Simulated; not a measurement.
Reactions of H8N2Si2, SMILES `N[SiH2][SiH2]N`.

Gas-phase electronic energies from the program, PBE0-D4/def2-TZVP geometries. CCSD(T)/CBS adds triple-zeta CCSD(T) − MP2 to the extrapolated MP2 energy (def2 sets, frozen cores). This one scheme is used for every species. DFT in def2-TZVPP. B3LYP here is the variant with VWN-RPA as its local correlation; programs differ in this. For Ge, Mg, Se outer-core shells are correlated without core-valence functions, which leaves a few kJ/mol of doubt a bond. Scalar relativity is left out up to krypton. One conformer a species, not always the lowest.

```tsv
reaction	MP2/CBS(def2) (eV)	CCSD/CBS(def2) (eV)	B3LYP-D4 (eV)	HF/CBS(def2) (eV)
`N[SiH2][SiH2]N` + `CC(F)[SiH2]N` → `N[SiH2][SiH2]F` + `CC(N)[SiH2]N`	-1.06	-1.00	-0.91	-0.98
`N[SiH2][SiH2]N` + `[SiH3]C(Cl)Cl` → `N[SiH2]C(Cl)Cl` + `N[SiH2][SiH3]`	-0.21	-0.22	-0.21	-0.24
`N[SiH2][SiH2]N` + `[AlH2][AlH][SeH]` → `N[SiH2][AlH][SeH]` + `N[SiH2][AlH2]`	0.10	0.11	0.08	0.13
`N[SiH2][SiH2]N` + `FC(F)(F)S` → `N[SiH2][SiH2]F` + `NC(F)(F)S`	-0.99	-0.97	-0.93	-0.99
`N[SiH2][SiH2]N` + `[F][MgH]` → `N[SiH2][SiH3]` + `[NH2][Mg][F]`	-0.21	-0.18	-0.13	-0.12
`N[SiH2][SiH2]N` + `[OH][GeH3]` → `N[SiH2][O][GeH3]` + `N[SiH3]`	-1.46	-1.43	-1.36	-1.71
```

**Question.** Give the CCSD(T)/CBS values in the same order. (An estimate is asked.)

**Answer.** Computed: -0.99, -0.21, 0.10, -0.96, -0.18, -1.39 eV.

Largest T1 diagnostic: 0.012, for `FC(F)(F)S`.

Wall-clock times of runs on species here (3 to 15 atoms): PBE0-D4/def2-TZVPP single point (17 runs), 0.35 to 7.5 s each; PBE0-D4/def2-TZVP vibrational analysis (11 runs), 5.5 s to 2.7 min each. They ran on 2 to 4 threads of various AMD EPYC, Arm Neoverse and Intel Xeon processors (where recorded). Some hosts were shared, so the times are rough. The program was a development build.
